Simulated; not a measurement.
Saddle point of C2H10OSi, closed shell (C₂H₈Si (CC[SiH3]) + H₂O → SiH₄O ([OH][SiH3]) + C₂H₆ (CC); bonds formed: Si1–O8, C2–H7; bonds broken: Si1–C2, H7–O8), PBE0-D4/def2-TZVP structure:

```
14
angstrom
Si -0.6795 0.7789 1.0188
C -0.1630 -0.7997 -0.4265
C 0.4489 -0.2171 -1.6894
H -1.2506 1.4187 -0.2142
H -0.1699 2.0294 1.6803
H -1.8167 0.1981 1.7661
H 0.5439 -0.5937 0.7878
O 0.7145 -0.1753 1.8831
H 0.2635 -1.8010 -0.2408
H -1.2319 -1.0005 -0.5449
H -0.0058 0.7449 -1.9389
H 1.5243 -0.0520 -1.5749
H 0.3142 -0.8763 -2.5510
H 1.5081 0.3458 2.0445
```

Energies are electronic, without zero-point energy. Barriers and step energies count from the start structure reached by relaxing down the imaginary mode; all methods use the PBE0-D4 structures, on which another method's saddle can fall below an end. Computed with an electronic-structure code (basis: def2-TZVPP, with def2-QZVPP for the basis limit); correlated methods freeze the cores. B3LYP uses VWN-RPA correlation. Extrapolation: Hartree–Fock as exp(−7.88 √X), correlation as X^−2.97.

```
      method  barrier (eV)  step energy (eV)
       SPW92         1.432            -0.817
      PBE-D4         1.818            -0.830
     BLYP-D4         2.020            -0.945
   r2SCAN-D4             ?            -0.951
      B97M-V         2.141            -0.967
     PBE0-D4         1.998            -0.868
    B3LYP-D4         2.143            -0.975
  r2SCAN0-D4             ?            -0.957
    BHLYP-D4             ?            -1.034
CAM-B3LYP-D4         2.158            -1.012
     wB97X-V         2.155            -0.946
     wB97M-V         2.099            -0.927
      B2PLYP         2.182            -1.003
    PBE-QIDH         2.106            -0.927
  RPA on PBE         2.187            -0.952
          HF         2.937            -1.156
         MP2         2.099            -0.957
        CCSD         2.322            -0.971
     CCSD(T)         2.196            -0.944
```

Question: Fill in the withheld barriers. (Judge from chemistry; the value comes from the calculation.)

Answer: Computed: r2SCAN-D4 1.939; BHLYP-D4 2.354; r2SCAN0-D4 2.061 eV. Each is the energy of the saddle less that of the start structure, by the same method.

For comparison, the barrier by CCSD(T) at an estimated basis limit (MP2 extrapolated from triple and quadruple zeta, plus CCSD(T) − MP2 in triple zeta) is 2.179 eV.

T1 diagnostic: at most 0.011.

Labels in which every atom is bracketed show which atoms are joined, not bond orders.

For scale, one of the runs: CCSD(T)/def2-TZVPP, 275 basis functions, launched by `dft run in.yaml --threads 8 --pin off --events-out ev --progress --plain --max-ram 19148MiB`. Time: 100 s of wall clock on 8 CPU threads of an Arm Neoverse V1; the host was shared. Peak host memory: 7.6 GiB.
